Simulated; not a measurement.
`FB1NC1F` + H₂ → `FB1CN1` + H–F at 400 K and 1 bar (hydrogenolysis of a C–F bond).

Computed with an electronic-structure code on PBE0-D4/def2-TZVP structures; ΔE is electronic, products minus reactants. CCSD(T)/CBS is the MP2 limit (def2-TZVPP, def2-QZVPP) plus CCSD(T) − MP2 in def2-TZVPP, frozen cores. This one scheme is used for every species.

| species | CCSD(T)/CBS energy (Eh) | H − E (kJ/mol) | S (J/(mol·K)) |
| --- | --- | --- | --- |
| `FB1NC1F` | -318.36080 | 131.5 | 316.5 |
| H₂ | -1.17544 | 38.0 | 139.0 |
| `FB1CN1` | -219.17153 | 147.8 | 303.5 |
| H–F | -100.39570 | 36.5 | 182.2 |

H − E and S are ideal-gas, rigid-rotor, harmonic terms from PBE0-D4/def2-TZVP, for one conformer and one mirror image of each species. For small species the MP2-based limit differs from directly extrapolated CCSD(T) by up to some mEh (0.8 for H₂); such offsets cancel only in part. 1 Eh = 2625.50 kJ/mol, R = 8.31446 J/(mol·K).

**Question.** By hand: ΔE, ΔH, ΔS and ΔG.

**Answer.** ΔE = (-219.17153) + (-100.39570) − (-318.36080) − (-1.17544) = -0.03099 Eh = -81.4 kJ/mol. Δ(H − E) = 147.8 + 36.5 − 131.5 − 38.0 = 14.8, so ΔH = -66.6 kJ/mol. ΔS = 303.5 + 182.2 − 316.5 − 139.0 = 30.2 J/(mol·K). ΔG = -66.6 − 400 × (30.2)/1000 = -78.7 kJ/mol.

**Question.** By hand: the equilibrium constant, and the temperature at which ΔG would vanish if ΔH and ΔS stayed fixed.

**Answer.** log₁₀ K = −ΔG/(RT ln 10) = 10.3. ΔH and −TΔS have one sign here, so there is no such temperature.

ΔH outweighs TΔS. A doubt of 5 kJ/mol in ΔE shifts log₁₀ K by 0.7 here. Other conformers and mirror images would add mixing entropy, several J/(mol·K) or more a flexible species. These are equilibria of isolated gas molecules and say nothing of rates. Largest T1 diagnostic: 0.013 (customary marks: 0.02 for closed shells, 0.045 for open ones).

Wall times of runs on species here (2 to 7 atoms): CCSD(T)/def2-QZVPP single point (2 runs), 0.15 to 0.75 s each; PBE0-D4/def2-TZVPP single point (4 runs), 0.05 to 2.6 s each; PBE0-D4/def2-TZVP relaxation (4 runs), 0.15 to 32 s each; MP2/def2-QZVPP single point (2 runs), 10 to 16 s each; CCSD(T)/def2-TZVPP single point (4 runs), 0.1 to 73 s each; PBE0-D4/def2-TZVP vibrational analysis (4 runs), 0.15 to 89 s each. They ran on 2 threads of Arm Neoverse V1 or Arm Neoverse V2 (where recorded). Some hosts were shared, so the times are rough. The program was a development build.
